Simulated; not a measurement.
Geometry optimisation, DFT PBE-D3(BJ), scalar-relativistic, plane waves, PAW.

Input file:

```yaml
crystal:
  lattice:
    - [7.53, 0.0, 0.0]
    - [-3.765, 6.521171, 0.0]
    - [0.0, 0.0, 12.0]
  atoms:
    - { symbol: B, position: [0.0, 0.0, 0.0833333] }
    - { symbol: "N", position: [0.2222222, 0.1111111, 0.0833333] }
    - { symbol: B, position: [0.0, 0.3333333, 0.0833333] }
    - { symbol: "N", position: [0.2222222, 0.4444444, 0.0833333] }
    - { symbol: B, position: [0.0, 0.6666667, 0.0833333] }
    - { symbol: "N", position: [0.2222222, 0.7777778, 0.0833333] }
    - { symbol: B, position: [0.3333333, 0.0, 0.0833333] }
    - { symbol: "N", position: [0.5555556, 0.1111111, 0.0833333] }
    - { symbol: B, position: [0.3333333, 0.3333333, 0.0833333] }
    - { symbol: "N", position: [0.5555556, 0.4444444, 0.0833333] }
    - { symbol: B, position: [0.3333333, 0.6666667, 0.0833333] }
    - { symbol: "N", position: [0.5555556, 0.7777778, 0.0833333] }
    - { symbol: B, position: [0.6666667, 0.0, 0.0833333] }
    - { symbol: "N", position: [0.8888889, 0.1111111, 0.0833333] }
    - { symbol: B, position: [0.6666667, 0.3333333, 0.0833333] }
    - { symbol: "N", position: [0.8888889, 0.4444444, 0.0833333] }
    - { symbol: B, position: [0.6666667, 0.6666667, 0.0833333] }
    - { symbol: "N", position: [0.8888889, 0.7777778, 0.0833333] }
    - { symbol: H, position: [0.8155456, 0.8612555, 0.1025], spin: 1.0 }
magnetization:
  spin_polarized: true
basis:
  ecutwfc: 420.0
kpoints:
  mp_grid: { grid: [2, 2, 1] }
hamiltonian:
  xc: pbe
  dispersion: d3bj
scf:
  occupations: { method: gaussian, width: 0.02 }
  lower_state_search: "off"
relax:
  f_tol: 0.03
  max_steps: 60
  adjacent_minimum: "off"
output:
  write_density: true
  write_potential: true
  elf: true
  volumetric_format: npy
```

Command:

```bash
$ dft run input.yaml --threads 2 --pin off --max-ram 5120MiB --backend cpu --events-out ev --progress --plain --runs-dir out
```

**Question.** Where does it end, and by what steps?

**Answer.** It converged. The force dipped under the threshold on the way, but the program's further checks kept it going. Limits of this set-up: slab without dipole correction. After 17 steps the energy has fallen by 4.818 eV; H19 moved furthest, 2.60 Å. Parted: B1–H19 (1.27 → 3.10 Å), N18–H19 (1.05 → 3.18 Å).

```json
{"step": "0", "energy less start (eV)": "0.0000", "largest force component (eV/Å)": "4.566", "accepted": "yes"}
{"step": "1", "energy less start (eV)": "-0.6883", "largest force component (eV/Å)": "2.878", "accepted": "yes"}
{"step": "2", "energy less start (eV)": "-1.4366", "largest force component (eV/Å)": "3.050", "accepted": "yes"}
{"step": "3", "energy less start (eV)": "-2.0924", "largest force component (eV/Å)": "2.815", "accepted": "yes"}
{"step": "4", "energy less start (eV)": "-2.8217", "largest force component (eV/Å)": "2.629", "accepted": "yes"}
{"step": "5", "energy less start (eV)": "-3.5436", "largest force component (eV/Å)": "2.188", "accepted": "yes"}
{"step": "6", "energy less start (eV)": "-4.0698", "largest force component (eV/Å)": "1.453", "accepted": "yes"}
{"step": "7", "energy less start (eV)": "-4.3529", "largest force component (eV/Å)": "0.906", "accepted": "yes"}
{"step": "8", "energy less start (eV)": "-4.5514", "largest force component (eV/Å)": "0.563", "accepted": "yes"}
{"step": "9", "energy less start (eV)": "-4.6676", "largest force component (eV/Å)": "0.367", "accepted": "yes"}
{"step": "10", "energy less start (eV)": "-4.7419", "largest force component (eV/Å)": "0.250", "accepted": "yes"}
{"step": "11", "energy less start (eV)": "-4.7835", "largest force component (eV/Å)": "0.146", "accepted": "yes"}
{"step": "12", "energy less start (eV)": "-4.8056", "largest force component (eV/Å)": "0.071", "accepted": "yes"}
{"step": "13", "energy less start (eV)": "-4.8156", "largest force component (eV/Å)": "0.025", "accepted": "yes"}
{"step": "14", "energy less start (eV)": "-4.8156", "largest force component (eV/Å)": "0.025", "accepted": "yes"}
{"step": "15", "energy less start (eV)": "-4.8176", "largest force component (eV/Å)": "0.008", "accepted": "yes"}
{"step": "16", "energy less start (eV)": "-4.8179", "largest force component (eV/Å)": "0.014", "accepted": "yes"}
{"step": "17", "energy less start (eV)": "-4.8180", "largest force component (eV/Å)": "0.015", "accepted": "yes"}
```

```xyz
19
Lattice="7.5300 0.0000 0.0000 -3.7650 6.5212 0.0000 0.0000 0.0000 12.0000" Properties=species:S:1:pos:R:3
B -0.007 -0.019 0.854
N 1.248 0.706 0.857
B -1.262 2.155 0.856
N -0.007 2.880 0.858
B -2.517 4.329 0.856
N -1.262 5.053 0.858
B 2.503 -0.019 0.858
N 3.758 0.706 0.858
B 1.248 2.155 0.858
N 2.503 2.880 0.858
B -0.007 4.329 0.857
N 1.248 5.053 0.857
B 5.013 -0.019 0.857
N 6.268 0.706 0.854
B 3.758 2.155 0.858
N 5.013 2.880 0.857
B 2.503 4.329 0.857
N 3.758 5.053 0.853
H 3.019 5.952 3.809
```

Whether the end is a true minimum wasn't checked by a vibrational analysis.

Time of the run: 91 s on 2 threads of Intel(R) Xeon(R) 6975P-C (Granite Rapids) (shared host), peak memory 1 GiB.
